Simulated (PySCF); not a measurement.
## Dipole moment and polarisability of `C1B2C[C@H]3C[C@@H]1C[C@@H](C2)C3`

Species: C9H15B.
Structure used (PBE0-D3(BJ)/def2-SVP), in Å, numbered top down from 1:
```
atom  x, y, z in Å
C1    -0.7183   -1.6479   -0.1461
B2     0.4310   -0.8342   -0.8349
C3     0.0071    0.4562   -1.6174
C4    -0.3370    1.3523   -0.3814
C5    -1.4628    0.7084    0.4382
C6    -1.0249   -0.6442    1.0147
C7     0.2239   -0.4500    1.8843
C8     1.3668    0.1823    1.0797
C9     1.8022   -0.7768   -0.0778
C10    0.9045    1.5266    0.5027
H11   -1.6260   -1.7896   -0.7535
H12   -0.4195   -2.6177    0.2817
H13    0.8061    0.9371   -2.2032
H14   -0.8874    0.3518   -2.2512
H15   -0.6698    2.3423   -0.7375
H16   -2.3581    0.5760   -0.1922
H17   -1.7516    1.3838    1.2614
H18   -1.8393   -1.0528    1.6372
H19   -0.0224    0.1959    2.7443
H20    0.5477   -1.4195    2.2984
H21    2.2285    0.3523    1.7476
H22    2.6320   -0.3177   -0.6375
H23    2.1451   -1.7314    0.3510
H24    1.7201    1.9850   -0.0812
H25    0.6752    2.2223    1.3278
```

Level: CAM-B3LYP/def2-SVPD (PySCF), static field, nuclei fixed, core orbitals frozen in the response. The polarisability tensor in these axes (au):

```
x   105.54   0.12   0.15
y     0.12 105.26  -0.41
z     0.15  -0.41 105.08
```

What are the eigenvalues, a third of the trace, and Δα (Δα² = ½Σ(αi − αj)² over the three pairs)?

Principal values 104.70, 105.58 and 105.59 au; mean 105.29 au = 15.60 Å³ = 17.36 × 10⁻⁴⁰ C²·m²/J; Δα = 0.88 au (1 % of the mean).

What is the dipole moment, and where does it point?

(-0.13, 0.34, 0.42) D, 0.55 D in size, pointing from the negative to the positive side. Measured along this direction, the outermost atoms are H14, H11, H22, H13 and 3 more at the negative end and H25, H19 and H17 at the positive end.

Form Σ f/ω² (atomic units) for the 10 lowest TDDFT singlets, given as eV and f, and set it beside the mean polarisability, which is this sum over all singlets: 5.76, 0.0029; 5.77, 0.0029; 7.31, 0.0051; 7.31, 0.0051; 7.68, 0.0023; 7.68, 0.0023; 7.91, 0.0000; 7.92, 0.0654; 8.03, 0.0145; 8.03, 0.0144.

They add up to 1.43 au, 1.4 % of the 105.29 au; the largest single term is 0.77 au, from the state at 7.92 eV. Terms in order: 0.06, 0.06, 0.07, 0.07, 0.03, 0.03, 0.00, 0.77, 0.17, 0.17 au. Higher excitations give the rest. The strengths listed sum to 0.115.

Refractivity n − 1 of an ideal gas of it at 298.15 K and 1 atm, from the electronic α?

N = p/kT = 2.4615 × 10¹⁹ cm⁻³, so n − 1 = 2π × N × 15.60 × 10⁻²⁴ cm³ = 2413 × 10⁻⁶ at long wavelengths, for an ideal gas.

Orientational against electronic polarisability at 500 K (dilute gas, rigid molecules)?

In Gaussian units μ²/3kT = 1.47 Å³ against 15.60 Å³, a ratio of 0.09; the Debye molar polarisation (4π/3)N_A(α + μ²/3kT) is 43.1 cm³/mol, leaving out the vibrational part.

Geometry: PBE0-D3(BJ)/def2-SVP; no solvent, vibrations or thermal averaging.

Run time: the TDDFT CAM-B3LYP/def2-SVPD run behind this (25 atoms in its input) needed 8.7 min of wall time on one thread of Arm Neoverse V1, with a peak memory of 1.7 GiB. The host was shared with other jobs, which can slow a run.
